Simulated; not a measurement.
Question: The mean radii <r> (bohr) of the occupied orbitals of an atom or ion are listed with their occupations. Method: scalar-relativistic Kohn-Sham, LDA (Slater exchange, VWN5 correlation), spin-polarised, spherical densities, finite nucleus; Fermi nuclear charge, rms radius of each element as measured or else 0.836 A^(1/3) + 0.57 fm; computed with a radial shooting solver on a logarithmic mesh with Libxc functionals.

| orbital | occ. | <r> |
|---|---|---|
| 1s up | 1 | 0.01281 |
| 1s down | 1 | 0.01281 |
| 2s up | 1 | 0.05374 |
| 2s down | 1 | 0.05374 |
| 2p up | 3 | 0.05066 |
| 2p down | 3 | 0.05066 |
| 3s up | 1 | 0.1387 |
| 3s down | 1 | 0.1387 |
| 3p up | 3 | 0.1439 |
| 3p down | 3 | 0.1439 |
| 3d up | 5 | 0.1311 |
| 3d down | 5 | 0.1311 |
| 4s up | 1 | 0.2985 |
| 4s down | 1 | 0.2985 |
| 4p up | 3 | 0.3231 |
| 4p down | 3 | 0.3230 |
| 4d up | 5 | 0.3338 |
| 4d down | 5 | 0.3337 |
| 4f up | 7 | 0.3246 |
| 4f down | 7 | 0.3244 |
| 5s up | 1 | 0.5997 |
| 5s down | 1 | 0.5992 |
| 5p up | 3 | 0.6652 |
| 5p down | 3 | 0.6650 |
| 5d up | 5 | 0.7385 |
| 5d down | 3 | 0.7387 |

Name the element and its charge. Open shells, if any, are filled with parallel spins first.

Answer: Z = 96, curium, charge +20: Cm20+ in [Xe] 4f14 5d8. The 1s radius gives Z: for a bare nucleus <r> = (2 gamma + 1)/(2Z) with gamma = sqrt(1 - (Z/c)^2), 0.01264 bohr for Z = 96, and screening makes it slightly larger (0.01281 here). The occupations add up to 76, and the charge is Z minus that.

Timing: the calculation behind this took 0.25 s of wall time on one thread (processor not recorded).
